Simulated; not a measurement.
Program: an electronic-structure code. Geometries: PBE0-D4/def2-TZVP. ΔE: electronic, gas phase. CCSD(T)/CBS is the MP2 limit (def2-TZVPP, def2-QZVPP) plus CCSD(T) − MP2 in def2-TZVPP, frozen cores. This one scheme is used for every species. Functionals use def2-TZVPP. HSE06 is defined as in plane-wave codes. Each species was taken in one conformer, which may not be the lowest.

`NBCN` + H₂O → `NBO` + CH₃NH₂  (formal hydrolysis of a B–C bond)

**Question.** Is it downhill or uphill in electronic energy at CCSD(T)/CBS, and by how much? (An estimate is asked.)

**Answer.** The program gave: Downhill: ΔE = -29.1 kcal/mol.

**Question.** What do these levels give: PBE-D4, BHLYP-D4, CAM-B3LYP-D4, ωB97M-V, PBE-QIDH, PBE, BLYP, HSE06, LC-ωPBE, SCS-MP2/def2-TZVPP, CCSD(T)/def2-TZVPP, CCSD/CBS(def2)? (Estimate.)

**Answer.** The program gave: PBE-D4 -29.0, BHLYP-D4 -31.7, CAM-B3LYP-D4 -31.5, ωB97M-V -30.1, PBE-QIDH -30.3, PBE -29.8, BLYP -31.8, HSE06 -30.1, LC-ωPBE -30.3, SCS-MP2/def2-TZVPP -30.7, CCSD(T)/def2-TZVPP -29.9, CCSD/CBS(def2) -29.5 kcal/mol.

Largest T1 diagnostic among the species: 0.012.

From BLYP to BHLYP (50 % exact exchange), in def2-TZVPP and without D4, ΔE moves by −0.8 kcal/mol. At CCSD(T), def2-SVP lies −5.3 kcal/mol from the extrapolated value and def2-TZVPP −0.8 kcal/mol.

Wall times of runs on species here (3 to 11 atoms): CCSD(T)/def2-SVP single point (4 runs), 0.15 to 4.9 s each; PBE0-D4/def2-TZVP vibrational analysis (4 runs), 0.8 s to 2.8 min each. They ran on 2 threads of Intel Xeon Platinum 8259CL (where recorded). Some hosts were shared, and the program was a development build.
